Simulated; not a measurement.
## Ligand exchange: C2H9FSi2 + InH2(OH) → C2H10OSi2 + InH2F

Species: C2H9FSi2 `C[SiH2]C[SiH2]F`, singlet; InH2(OH), singlet; C2H10OSi2 `C[SiH2]C[SiH2]O`, singlet; InH2F `[F][InH2]`, singlet. The partners trade F for OH: Si–F and In–OH bonds give way to Si–OH and In–F.

Shapes, held fixed at every level: PBE0-D4/def2-TZVP. Flexible molecules stand in one conformer, not always the lowest. Programs: an electronic-structure code. Electronic energies: no zero-point or thermal term.

| level | kind | ΔE (kJ/mol) | less CCSD(T)/def2-TZVPP |
| --- | --- | --- | --- |
| HF/def2-TZVPP | Hartree–Fock | +5.8 | -7.2 |
| PBE-D4/def2-TZVPP | GGA | +8.1 | -4.9 |
| r2SCAN-D4/def2-TZVPP | meta-GGA | +8.3 | -4.7 |
| B3LYP-D4/def2-TZVPP | global hybrid | +8.2 | -4.8 |
| PBE0-D4/def2-TZVPP | global hybrid | +7.2 | -5.8 |
| wB97X-V/def2-TZVPP | range-separated hybrid | +7.6 | -5.4 |
| MP2/def2-TZVPP | perturbation theory | +14.5 | +1.5 |
| CCSD(T)/def2-TZVPP | coupled cluster or CI | +13.0 | 0.0 |

The highest level, CCSD(T)/def2-TZVPP, gives ΔE = +13.0 kJ/mol; the levels span +5.8 to +14.5. The column of differences is taken from that level and isn't an error. No measured value is set beside it here. For atoms past krypton def2 sets carry core potentials with scalar relativity. Outer-core shells of In are correlated in most correlated rows, in sets that cover them unevenly.

Timing: 26 timed runs behind this (inputs of 4 to 15 atoms) needed 0.9 s to 15 min of wall time each (median 2.4 s), on 2 to 4 threads of AMD EPYC 7R13 or Arm Neoverse V1 (where recorded), plus one NVIDIA H100 GPU for 6 of the runs. Some hosts and some GPUs were shared, and the program was a development build.
